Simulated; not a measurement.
Reaction (substitution at a C–C bond): `CBOC(C)=O` + `N[SiH](S)Cl` → `CN[SiH](S)Cl` + `CBOC=O`

Calculated with an electronic-structure code (gas phase, PBE0-D4/def2-TZVP geometries, no zero-point term in ΔE). CCSD(T)/CBS is the MP2 limit (def2-TZVPP, def2-QZVPP) plus CCSD(T) − MP2 in def2-TZVPP, frozen cores. Functionals use def2-TZVPP. Each species was taken in one conformer, which may not be the lowest.

Question: Is it downhill or uphill in electronic energy at CCSD(T)/CBS, and by how much? (An estimate is asked.)

Answer: Computed: Uphill: ΔE = +16.5 kcal/mol.

Question: What do these levels give: PBE-D4, B2PLYP, PBE0, CCSD(T)/def2-TZVPP, HF/def2-QZVPP, HF/CBS(def2)? (An estimate is asked.)

Answer: Computed: PBE-D4 15.8, B2PLYP 16.3, PBE0 16.9, CCSD(T)/def2-TZVPP 16.1, HF/def2-QZVPP 16.9, HF/CBS(def2) 16.9 kcal/mol.

Largest T1 diagnostic among the species: 0.015.

The D4 term adds −0.8 kcal/mol with B3LYP and −0.4 kcal/mol with PBE0; it sums over pairs of atoms, weighted by their polarisabilities, and B3LYP, whose exchange is more repulsive, gets the larger term.

B3LYP here is the variant with VWN-RPA as its local correlation; programs differ in this.

Wall-clock times of runs on species here (8 to 13 atoms): PBE-D4/def2-TZVPP single point (4 runs), 1.6 to 3.1 s each; CCSD(T)/def2-TZVPP single point (4 runs), 84 s to 3.5 min each. They ran on 2 to 4 threads of various Arm Neoverse and Intel Xeon processors. The hosts were shared, so the times are rough. The program was a development build.
